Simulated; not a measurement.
Calculated with an electronic-structure code (gas phase, PBE0-D4/def2-TZVP geometries, no zero-point term in ΔE). CCSD(T)/CBS adds triple-zeta CCSD(T) − MP2 to the extrapolated MP2 energy (def2 sets, frozen cores). This one scheme is used for every species. DFT in def2-TZVPP. B3LYP here is the variant with VWN-RPA as its local correlation; programs differ in this. Triplets are unrestricted, without spin–orbit coupling. One conformer a species, not always the lowest.

`C[SiH2]OB(O)O` → `[CH2]` (triplet) + `OB(O)O[SiH3]`  (formal loss of a carbene)

```tsv
level	ΔE (kcal/mol)	difference from CCSD(T)/CBS
PBE-D4	117.8	1.7
r2SCAN-D4	111.5	-4.6
PBE0-D4	115.8	-0.3
B3LYP-D4	114.3	-1.8
ωB97X-V	118.4	2.3
ωB97M-V	117.1	1.0
B2PLYP	113.5	-2.6
PBE	116.1	0.0
r2SCAN	111.0	-5.1
PBE0	114.4	-1.7
B3LYP	111.7	-4.4
HF/def2-TZVPP	79.6	-36.5
MP2/def2-TZVPP	116.4	0.3
SCS-MP2/def2-TZVPP	115.8	-0.3
CCSD/def2-TZVPP	110.3	-5.8
CCSD(T)/def2-TZVPP	113.1	-3.0
HF/def2-QZVPP	79.6	-36.5
MP2/def2-QZVPP	118.2	2.1
SCS-MP2/def2-QZVPP	117.9	1.8
HF/CBS(def2)	79.6	-36.5
MP2/CBS(def2)	119.5	3.4
CCSD/CBS(def2)	113.4	-2.7
CCSD(T)/CBS	116.1	0
```

Largest T1 diagnostic among the species: 0.012.

In def2-TZVPP, CCSD(T) changes the Hartree–Fock value by +33.5 kcal/mol (the triples alone add +2.7 kcal/mol) and MP2 changes it by +36.9 kcal/mol. From PBE to PBE0 (25 % exact exchange), in def2-TZVPP and without D4, ΔE moves by −1.8 kcal/mol.

CCSD(T)/CBS has its own doubt, a few kJ/mol and more with outer-core shells, so smaller differences from it don't rank the levels.

Wall-clock times of runs on species here (3 to 13 atoms): PBE-D4/def2-TZVPP single point (3 runs), 0.5 to 3 s each on 2 to 4 threads, plus one NVIDIA H100 GPU for one of the runs; PBE0-D4/def2-TZVP vibrational analysis (2 runs), 1.9 s to 1.9 min each on 2 to 4 threads. They ran on AMD EPYC 7R13 or Arm Neoverse V1. The hosts and some GPUs were shared, and the program was a development build.
